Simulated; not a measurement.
Values are calculated unless marked as measured or tabulated.
Problem. The radium ion Ra60+, configuration [Ar] 3d10. Level of theory: scalar-relativistic Kohn-Sham, SCAN, spin-unpolarised, spherical densities, finite nucleus; meta-GGA in the generalised Kohn-Sham scheme; Fermi nuclear charge, rms radius 5.7211 fm (a radial shooting solver on a logarithmic mesh with Libxc functionals). Some entries of the table are withheld. Estimate them.

| orbital | occ. | eigenvalue (eV) | r(max) (bohr) | <1/r> (bohr^-1) |
|---|---|---|---|---|
| 1s | 2 | -107932.4 | (1) | (2) |
| 2s | 2 | (3) | 0.05155 | 26.82 |
| 2p | 6 | -19792.25 | 0.04355 | (4) |
| 3s | 2 | -8186.649 | 0.1442 | 10.13 |
| 3p | 6 | -7325.295 | 0.1453 | 9.026 |
| 3d | 10 | (5) | 0.1181 | 8.410 |

Solution. 
(1) 1s r(max) (bohr): 0.008782
(2) 1s <1/r> (bohr^-1): 113.5
(3) 2s eigenvalue (eV): -22803.40
(4) 2p <1/r> (bohr^-1): 22.89
(5) 3d eigenvalue (eV): -6563.172

The calculation behind this needed 0.13 s of wall time on one thread (processor not recorded).
